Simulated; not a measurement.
**CFMgSi−: where a starting geometry ends**

The starting geometry of this gas-phase triplet was optimised with GFN2-xTB as a singlet.

```yaml
atoms:
  - { symbol: C, position_ang: [-1.0627, -0.9299, 0.0123] }
  - { symbol: F, position_ang: [2.4243, -0.1373, -1.3319] }
  - { symbol: Mg, position_ang: [1.0283, -0.7436, -0.2074] }
  - { symbol: Si, position_ang: [-1.0571, -0.1878, -1.5834] }
```

Q: Where would you expect an optimisation with B3LYP-D3(BJ)/def2-SVPD to take it?

A: A bond breaks, giving a structure given below by its coordinates. Contacts that open: Mg3–Si4 (2.56 → 3.86 Å).

The energy falls by 0.71 eV over 14 steps:

| step | E − E(last) (eV) |
| --- | --- |
| 1 | 0.706 |
| 2 | 0.409 |
| 4 | 0.184 |
| 5 | 0.138 |
| 7 | 0.054 |
| 8 | 0.028 |
| 10 | 0.002 |
| 11 | 0.001 |
| 13 | 0.000 |
| 14 | 0.000 |

Final geometry (Å):

```xyz
4

C    -0.6038   -0.4981   -0.8709
F     2.8576   -0.3088   -0.9491
Mg    1.3534   -0.8055   -0.0166
Si   -2.2744   -0.3863   -1.2738
```

Frequencies at the end are all real (lowest 73 cm⁻¹). Open shells are spin-unrestricted. The triplet needn't be the ground state. Run with an electronic-structure code, 87 s on 2 threads of Arm Neoverse V1, with other jobs on the host.
